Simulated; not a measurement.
Born–Oppenheimer molecular dynamics of a periodic cell of 20 atoms, Th₁₈HCl (surface Th(111), adsorbate HCl, incident energy 0.2 eV, 0° from the normal). It starts from an unrelaxed structure (largest force component 0.38 eV/Å).

These are results of DFT LDA, scalar-relativistic, plane waves, PAW, not measurements. Settings: accuracy low, cutoff 420 eV, k mesh 2x1x1, fermi-dirac smearing 0.05 eV, no spin polarisation.

```
ensemble            : NVE (velocity Verlet)
time step           : 0.75 fs
steps asked         : 140
starting velocities : zero, but for any typed in the input
atoms held          : 1 to 6
seed                : 842220
```

Frames 0.75 fs apart, positions in Å, forces in eV/Å.

Velocities at 22.5 fs (Å/ps):

```
Th 0.00 0.00 0.00
Th 0.00 0.00 0.00
Th 0.00 0.00 0.00
Th 0.00 0.00 0.00
Th 0.00 0.00 0.00
Th 0.00 0.00 0.00
Th 0.00 0.00 0.00
Th 0.00 0.00 0.00
Th 0.00 0.00 0.00
Th 0.00 0.00 0.00
Th 0.00 0.00 0.00
Th 0.00 0.00 0.00
Th 0.18 -0.05 -0.34
Th 0.18 -0.05 -0.35
Th 0.18 -0.05 -0.35
Th 0.18 -0.05 -0.35
Th 0.18 -0.05 -0.35
Th 0.18 -0.05 -0.35
Cl 0.00 0.04 -10.34
H -0.14 -1.50 -11.55
```

```xyz
20
Lattice="7.1842 0.0000 0.0000 5.3882 9.3326 0.0000 0.0000 0.0000 20.8659" Properties=species:S:1:pos:R:3:forces:R:3 time_fs=22.5 energy_less_start_eV=-0.015 T=119
Th 1.796 1.037 1.000 -0.20 0.06 0.38
Th 5.388 1.037 1.000 -0.20 0.06 0.38
Th 3.592 4.148 1.000 -0.20 0.06 0.38
Th 7.184 4.148 1.000 -0.20 0.06 0.38
Th 5.388 7.259 1.000 -0.20 0.06 0.38
Th 8.980 7.259 1.000 -0.20 0.05 0.38
Th 0.000 2.074 3.933 0.00 0.00 -0.01
Th 3.592 2.074 3.933 0.00 0.00 -0.01
Th 1.796 5.185 3.933 0.00 0.00 -0.01
Th 5.388 5.185 3.933 0.00 0.00 -0.01
Th 3.592 8.296 3.933 0.00 0.00 -0.01
Th 7.184 8.296 3.933 0.00 0.00 -0.01
Th 0.002 -0.001 6.862 0.20 -0.06 -0.36
Th 3.594 -0.001 6.862 0.20 -0.06 -0.37
Th 1.798 3.110 6.862 0.20 -0.06 -0.37
Th 5.390 3.110 6.862 0.20 -0.06 -0.37
Th 3.594 6.221 6.862 0.19 -0.06 -0.37
Th 7.186 6.221 6.862 0.20 -0.06 -0.37
Cl 0.044 -0.081 12.926 -0.17 -0.22 -0.12
H 0.776 0.874 13.369 0.17 0.22 0.10
20
Lattice="7.1842 0.0000 0.0000 5.3882 9.3326 0.0000 0.0000 0.0000 20.8659" Properties=species:S:1:pos:R:3:forces:R:3 time_fs=23.2 energy_less_start_eV=-0.016 T=119
Th 1.796 1.037 1.000 -0.20 0.06 0.38
Th 5.388 1.037 1.000 -0.20 0.06 0.38
Th 3.592 4.148 1.000 -0.20 0.06 0.38
Th 7.184 4.148 1.000 -0.20 0.06 0.38
Th 5.388 7.259 1.000 -0.20 0.06 0.38
Th 8.980 7.259 1.000 -0.20 0.05 0.38
Th 0.000 2.074 3.933 0.00 0.00 -0.01
Th 3.592 2.074 3.933 0.00 0.00 -0.01
Th 1.796 5.185 3.933 0.00 0.00 -0.01
Th 5.388 5.185 3.933 0.00 0.00 -0.01
Th 3.592 8.296 3.933 0.00 0.00 -0.01
Th 7.184 8.296 3.933 0.00 0.00 -0.01
Th 0.002 -0.001 6.862 0.20 -0.06 -0.35
Th 3.594 -0.001 6.862 0.20 -0.06 -0.37
Th 1.798 3.110 6.862 0.20 -0.06 -0.37
Th 5.390 3.110 6.862 0.20 -0.06 -0.37
Th 3.594 6.221 6.862 0.19 -0.06 -0.37
Th 7.186 6.221 6.862 0.20 -0.06 -0.37
Cl 0.044 -0.081 12.918 -0.18 -0.23 -0.12
H 0.776 0.873 13.361 0.18 0.23 0.10
20
Lattice="7.1842 0.0000 0.0000 5.3882 9.3326 0.0000 0.0000 0.0000 20.8659" Properties=species:S:1:pos:R:3:forces:R:3 time_fs=24.0 energy_less_start_eV=-0.017 T=120
Th 1.796 1.037 1.000 -0.20 0.06 0.38
Th 5.388 1.037 1.000 -0.20 0.06 0.38
Th 3.592 4.148 1.000 -0.20 0.06 0.38
Th 7.184 4.148 1.000 -0.20 0.06 0.38
Th 5.388 7.259 1.000 -0.20 0.06 0.38
Th 8.980 7.259 1.000 -0.20 0.05 0.38
Th 0.000 2.074 3.933 0.00 0.00 -0.01
Th 3.592 2.074 3.933 0.00 0.00 -0.01
Th 1.796 5.185 3.933 0.00 0.00 -0.01
Th 5.388 5.185 3.933 0.00 0.00 -0.01
Th 3.592 8.296 3.933 0.00 0.00 -0.01
Th 7.184 8.296 3.933 0.00 0.00 -0.01
Th 0.002 -0.001 6.862 0.20 -0.06 -0.35
Th 3.594 -0.001 6.861 0.20 -0.06 -0.37
Th 1.798 3.110 6.861 0.20 -0.06 -0.37
Th 5.391 3.110 6.861 0.20 -0.06 -0.37
Th 3.594 6.221 6.861 0.19 -0.06 -0.37
Th 7.186 6.221 6.861 0.20 -0.06 -0.37
Cl 0.044 -0.081 12.910 -0.16 -0.20 -0.11
H 0.778 0.874 13.353 0.16 0.20 0.09
20
Lattice="7.1842 0.0000 0.0000 5.3882 9.3326 0.0000 0.0000 0.0000 20.8659" Properties=species:S:1:pos:R:3:forces:R:3 time_fs=24.8 energy_less_start_eV=-0.019 T=121
Th 1.796 1.037 1.000 -0.20 0.06 0.38
Th 5.388 1.037 1.000 -0.20 0.06 0.38
Th 3.592 4.148 1.000 -0.20 0.06 0.38
Th 7.184 4.148 1.000 -0.20 0.06 0.38
Th 5.388 7.259 1.000 -0.20 0.06 0.38
Th 8.980 7.259 1.000 -0.20 0.05 0.38
Th 0.000 2.074 3.933 0.00 0.00 -0.01
Th 3.592 2.074 3.933 0.00 0.00 -0.01
Th 1.796 5.185 3.933 0.00 0.00 -0.01
Th 5.388 5.185 3.933 0.00 0.00 -0.01
Th 3.592 8.296 3.933 0.00 0.00 -0.01
Th 7.184 8.296 3.933 0.00 0.00 -0.01
Th 0.003 -0.001 6.861 0.20 -0.06 -0.35
Th 3.595 -0.001 6.861 0.20 -0.06 -0.37
Th 1.799 3.110 6.861 0.20 -0.06 -0.37
Th 5.391 3.110 6.861 0.20 -0.06 -0.37
Th 3.595 6.221 6.861 0.19 -0.06 -0.37
Th 7.187 6.221 6.861 0.20 -0.06 -0.37
Cl 0.044 -0.081 12.903 -0.11 -0.14 -0.08
H 0.780 0.876 13.346 0.11 0.14 0.06
20
Lattice="7.1842 0.0000 0.0000 5.3882 9.3326 0.0000 0.0000 0.0000 20.8659" Properties=species:S:1:pos:R:3:forces:R:3 time_fs=25.5 energy_less_start_eV=-0.020 T=122
Th 1.796 1.037 1.000 -0.20 0.06 0.38
Th 5.388 1.037 1.000 -0.20 0.06 0.38
Th 3.592 4.148 1.000 -0.20 0.06 0.38
Th 7.184 4.148 1.000 -0.20 0.06 0.38
Th 5.388 7.259 1.000 -0.20 0.06 0.38
Th 8.980 7.259 1.000 -0.20 0.05 0.38
Th 0.000 2.074 3.933 0.00 0.00 -0.01
Th 3.592 2.074 3.933 0.00 0.00 -0.01
Th 1.796 5.185 3.933 0.00 0.00 -0.01
Th 5.388 5.185 3.933 0.00 0.00 -0.01
Th 3.592 8.296 3.933 0.00 0.00 -0.01
Th 7.184 8.296 3.933 0.00 0.00 -0.01
Th 0.003 -0.001 6.861 0.20 -0.06 -0.35
Th 3.595 -0.001 6.861 0.20 -0.06 -0.36
Th 1.799 3.110 6.861 0.20 -0.06 -0.37
Th 5.391 3.110 6.861 0.20 -0.06 -0.37
Th 3.595 6.221 6.861 0.19 -0.06 -0.37
Th 7.187 6.221 6.861 0.20 -0.06 -0.36
Cl 0.043 -0.081 12.895 -0.04 -0.05 -0.04
H 0.782 0.878 13.339 0.04 0.05 0.02
20
Lattice="7.1842 0.0000 0.0000 5.3882 9.3326 0.0000 0.0000 0.0000 20.8659" Properties=species:S:1:pos:R:3:forces:R:3 time_fs=26.2 energy_less_start_eV=-0.021 T=122
Th 1.796 1.037 1.000 -0.20 0.06 0.38
Th 5.388 1.037 1.000 -0.20 0.06 0.38
Th 3.592 4.148 1.000 -0.20 0.06 0.38
Th 7.184 4.148 1.000 -0.20 0.06 0.38
Th 5.388 7.259 1.000 -0.20 0.06 0.38
Th 8.980 7.259 1.000 -0.20 0.05 0.38
Th 0.000 2.074 3.933 0.00 0.00 -0.01
Th 3.592 2.074 3.933 0.00 0.00 -0.01
Th 1.796 5.185 3.933 0.00 0.00 -0.01
Th 5.388 5.185 3.933 0.00 0.00 -0.01
Th 3.592 8.296 3.933 0.00 0.00 -0.01
Th 7.184 8.296 3.933 0.00 0.00 -0.01
Th 0.003 -0.001 6.861 0.20 -0.06 -0.35
Th 3.595 -0.001 6.861 0.20 -0.06 -0.36
Th 1.799 3.110 6.861 0.20 -0.06 -0.37
Th 5.391 3.110 6.861 0.20 -0.06 -0.37
Th 3.595 6.221 6.861 0.19 -0.06 -0.37
Th 7.187 6.221 6.861 0.20 -0.06 -0.36
Cl 0.043 -0.081 12.887 0.03 0.04 0.01
H 0.785 0.881 13.332 -0.03 -0.04 -0.02
20
Lattice="7.1842 0.0000 0.0000 5.3882 9.3326 0.0000 0.0000 0.0000 20.8659" Properties=species:S:1:pos:R:3:forces:R:3 time_fs=27.0 energy_less_start_eV=-0.022 T=122
Th 1.796 1.037 1.000 -0.20 0.06 0.38
Th 5.388 1.037 1.000 -0.20 0.06 0.38
Th 3.592 4.148 1.000 -0.20 0.06 0.38
Th 7.184 4.148 1.000 -0.20 0.06 0.38
Th 5.388 7.259 1.000 -0.20 0.06 0.38
Th 8.980 7.259 1.000 -0.20 0.05 0.38
Th 0.000 2.074 3.933 0.00 0.00 -0.01
Th 3.592 2.074 3.933 0.00 0.00 -0.01
Th 1.796 5.185 3.933 0.00 0.00 -0.01
Th 5.388 5.185 3.933 0.00 0.00 -0.01
Th 3.592 8.296 3.933 0.00 0.00 -0.01
Th 7.184 8.296 3.933 0.00 0.00 -0.01
Th 0.003 -0.001 6.860 0.20 -0.06 -0.35
Th 3.595 -0.001 6.860 0.20 -0.06 -0.36
Th 1.799 3.110 6.860 0.20 -0.06 -0.37
Th 5.391 3.110 6.860 0.20 -0.06 -0.36
Th 3.595 6.221 6.860 0.19 -0.06 -0.37
Th 7.187 6.221 6.860 0.20 -0.06 -0.36
Cl 0.043 -0.081 12.879 0.09 0.13 0.04
H 0.788 0.884 13.325 -0.09 -0.13 -0.06
20
Lattice="7.1842 0.0000 0.0000 5.3882 9.3326 0.0000 0.0000 0.0000 20.8659" Properties=species:S:1:pos:R:3:forces:R:3 time_fs=27.8 energy_less_start_eV=-0.022 T=123
Th 1.796 1.037 1.000 -0.20 0.06 0.38
Th 5.388 1.037 1.000 -0.20 0.06 0.38
Th 3.592 4.148 1.000 -0.20 0.06 0.38
Th 7.184 4.148 1.000 -0.20 0.06 0.38
Th 5.388 7.259 1.000 -0.20 0.06 0.38
Th 8.980 7.259 1.000 -0.20 0.05 0.38
Th 0.000 2.074 3.933 0.00 0.00 -0.01
Th 3.592 2.074 3.933 0.00 0.00 -0.01
Th 1.796 5.185 3.933 0.00 0.00 -0.01
Th 5.388 5.185 3.933 0.00 0.00 -0.01
Th 3.592 8.296 3.933 0.00 0.00 -0.01
Th 7.184 8.296 3.933 0.00 0.00 -0.01
Th 0.003 -0.001 6.860 0.20 -0.06 -0.35
Th 3.595 -0.001 6.860 0.20 -0.06 -0.36
Th 1.799 3.110 6.860 0.20 -0.06 -0.37
Th 5.391 3.110 6.860 0.20 -0.06 -0.36
Th 3.595 6.221 6.860 0.19 -0.06 -0.36
Th 7.187 6.221 6.860 0.20 -0.06 -0.36
Cl 0.043 -0.081 12.871 0.14 0.19 0.07
H 0.791 0.885 13.317 -0.14 -0.19 -0.09
20
Lattice="7.1842 0.0000 0.0000 5.3882 9.3326 0.0000 0.0000 0.0000 20.8659" Properties=species:S:1:pos:R:3:forces:R:3 time_fs=28.5 energy_less_start_eV=-0.023 T=123
Th 1.796 1.037 1.000 -0.20 0.06 0.38
Th 5.388 1.037 1.000 -0.20 0.06 0.38
Th 3.592 4.148 1.000 -0.20 0.06 0.38
Th 7.184 4.148 1.000 -0.20 0.06 0.38
Th 5.388 7.259 1.000 -0.20 0.06 0.38
Th 8.980 7.259 1.000 -0.20 0.05 0.38
Th 0.000 2.074 3.933 0.00 0.00 -0.01
Th 3.592 2.074 3.933 0.00 0.00 -0.01
Th 1.796 5.185 3.933 0.00 0.00 -0.01
Th 5.388 5.185 3.933 0.00 0.00 -0.01
Th 3.592 8.296 3.933 0.00 0.00 -0.01
Th 7.184 8.296 3.933 0.00 0.00 -0.01
Th 0.003 -0.001 6.860 0.20 -0.06 -0.35
Th 3.595 -0.001 6.860 0.20 -0.06 -0.36
Th 1.799 3.110 6.859 0.20 -0.06 -0.37
Th 5.391 3.110 6.859 0.20 -0.06 -0.36
Th 3.595 6.221 6.859 0.19 -0.06 -0.36
Th 7.188 6.221 6.860 0.20 -0.06 -0.36
Cl 0.043 -0.081 12.864 0.17 0.22 0.09
H 0.792 0.886 13.309 -0.17 -0.22 -0.11
20
Lattice="7.1842 0.0000 0.0000 5.3882 9.3326 0.0000 0.0000 0.0000 20.8659" Properties=species:S:1:pos:R:3:forces:R:3 time_fs=29.2 energy_less_start_eV=-0.024 T=124
Th 1.796 1.037 1.000 -0.20 0.06 0.38
Th 5.388 1.037 1.000 -0.20 0.06 0.38
Th 3.592 4.148 1.000 -0.20 0.06 0.38
Th 7.184 4.148 1.000 -0.20 0.06 0.38
Th 5.388 7.259 1.000 -0.20 0.06 0.38
Th 8.980 7.259 1.000 -0.20 0.05 0.38
Th 0.000 2.074 3.933 0.00 0.00 -0.01
Th 3.592 2.074 3.933 0.00 0.00 -0.01
Th 1.796 5.185 3.933 0.00 0.00 -0.02
Th 5.388 5.185 3.933 0.00 0.00 -0.02
Th 3.592 8.296 3.933 0.00 0.00 -0.01
Th 7.184 8.296 3.933 0.00 0.00 -0.01
Th 0.004 -0.001 6.859 0.20 -0.06 -0.35
Th 3.596 -0.001 6.859 0.20 -0.06 -0.36
Th 1.800 3.110 6.859 0.20 -0.06 -0.36
Th 5.392 3.110 6.859 0.20 -0.06 -0.36
Th 3.596 6.221 6.859 0.19 -0.06 -0.36
Th 7.188 6.221 6.859 0.20 -0.06 -0.36
Cl 0.043 -0.081 12.856 0.17 0.22 0.09
H 0.793 0.886 13.301 -0.17 -0.22 -0.10
20
Lattice="7.1842 0.0000 0.0000 5.3882 9.3326 0.0000 0.0000 0.0000 20.8659" Properties=species:S:1:pos:R:3:forces:R:3 time_fs=30.0 energy_less_start_eV=-0.025 T=125
Th 1.796 1.037 1.000 -0.20 0.06 0.38
Th 5.388 1.037 1.000 -0.20 0.06 0.38
Th 3.592 4.148 1.000 -0.20 0.06 0.38
Th 7.184 4.148 1.000 -0.20 0.06 0.38
Th 5.388 7.259 1.000 -0.20 0.06 0.38
Th 8.980 7.259 1.000 -0.20 0.05 0.38
Th 0.000 2.074 3.933 0.00 0.00 -0.01
Th 3.592 2.074 3.933 0.00 0.00 -0.01
Th 1.796 5.185 3.933 0.00 0.00 -0.02
Th 5.388 5.185 3.933 0.00 0.00 -0.02
Th 3.592 8.296 3.933 0.00 0.00 -0.01
Th 7.184 8.296 3.933 0.00 0.00 -0.01
Th 0.004 -0.001 6.859 0.20 -0.06 -0.35
Th 3.596 -0.001 6.859 0.20 -0.06 -0.36
Th 1.800 3.110 6.859 0.20 -0.06 -0.36
Th 5.392 3.110 6.859 0.20 -0.06 -0.36
Th 3.596 6.221 6.859 0.19 -0.06 -0.36
Th 7.188 6.221 6.859 0.20 -0.06 -0.36
Cl 0.043 -0.081 12.848 0.14 0.18 0.07
H 0.793 0.884 13.292 -0.14 -0.18 -0.09
```

Of the whole run (105 fs, mean temperature of the second half 190 K): The conserved energy stayed within 0.0033 meV per atom of its start (net change -0.0014 meV per atom), so the integration is sound. A run of 0.1 ps of so small a system gives no equilibrium averages. Limits of this set-up: coarse k mesh, slab without dipole correction, no dispersion correction for a molecule that may bind weakly, low accuracy level.

Run time: 27 min on 2 CPU threads of a shared host.
